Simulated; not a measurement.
Reactions of `C[Si](F)(F)[SiH3]`.

Calculated with an electronic-structure code (gas phase, PBE0-D4/def2-TZVP geometries, no zero-point term in ΔE). CCSD(T)/CBS adds triple-zeta CCSD(T) − MP2 to the extrapolated MP2 energy (def2 sets, frozen cores). Double bonds are as drawn, so ΔE can hold a change between cis and trans. DFT in def2-TZVPP. B3LYP here is the variant with VWN-RPA as its local correlation; programs differ in this. Elements past krypton have def2 core potentials. For Br, Sn outer-core shells are correlated without core-valence functions, which leaves a few kJ/mol of doubt a bond. Scalar relativity is left out up to krypton. Each species was taken in one conformer, which may not be the lowest.

| reaction | CCSD(T)/CBS(def2) (eV) |
| --- | --- |
| `C[Si](F)(F)[SiH3]` + `F/C(Br)=C\[SiH3]` → `C[Si](F)([SiH3])[SiH3]` + `F/C=C(\F)Br` | 2.84 |
| `C[Si](F)(F)[SiH3]` + `CC(=O)O[SiH2]F` → `O=C([SiH3])O[SiH2]F` + `C[Si](C)(F)F` | -0.21 |
| `C[Si](F)(F)[SiH3]` + `[SH][Sn][SH]` → `C[S][Sn][SH]` + `F[SiH](F)[SiH3]` | ? |
| `C[Si](F)(F)[SiH3]` + `C=C1CC1C` → `C=C1CC1[SiH3]` + `C[Si](C)(F)F` | ? |
| `C[Si](F)(F)[SiH3]` + `N#CCOCF` → `FCOC[SiH3]` + `C[Si](F)(F)C#N` | -0.58 |
| `C[Si](F)(F)[SiH3]` + `O=C[SiH2][SiH2]F` → `O=C[Si](F)(F)[SiH3]` + `C[SiH2][SiH2]F` | 0.16 |
| `C[Si](F)(F)[SiH3]` + `C/C=C(/C)F` → `C[Si](C)(F)F` + `C/C=C(\F)[SiH3]` | -0.43 |
| `C[Si](F)(F)[SiH3]` + `O/C=C/[SiH2]O` → `O/C=C/[SiH2][SiH3]` + `C[Si](O)(F)F` | -0.43 |

(1) Fill in the missing values. (Best estimate.)

Largest T1 diagnostic: 0.016, for `[SH][Sn][SH]`.

## Answers

(1) The program gave: `C[Si](F)(F)[SiH3]` + `[SH][Sn][SH]` → `C[S][Sn][SH]` + `F[SiH](F)[SiH3]`: +0.71 eV; `C[Si](F)(F)[SiH3]` + `C=C1CC1C` → `C=C1CC1[SiH3]` + `C[Si](C)(F)F`: -0.68 eV.

Wall times of runs on species here (5 to 14 atoms): PBE0-D4/def2-TZVPP single point (23 runs), 1.2 to 6.5 s each on 2 to 4 threads, plus one NVIDIA H100 GPU for one of the runs; CCSD(T)/def2-TZVPP single point (23 runs), 3.5 s to 7.8 min each on 2 to 4 threads, plus one NVIDIA H100 GPU for 3 of the runs. They ran on various AMD EPYC, Arm Neoverse and Intel Xeon processors (where recorded). Some hosts and some GPUs were shared with other jobs. The program was a development build.
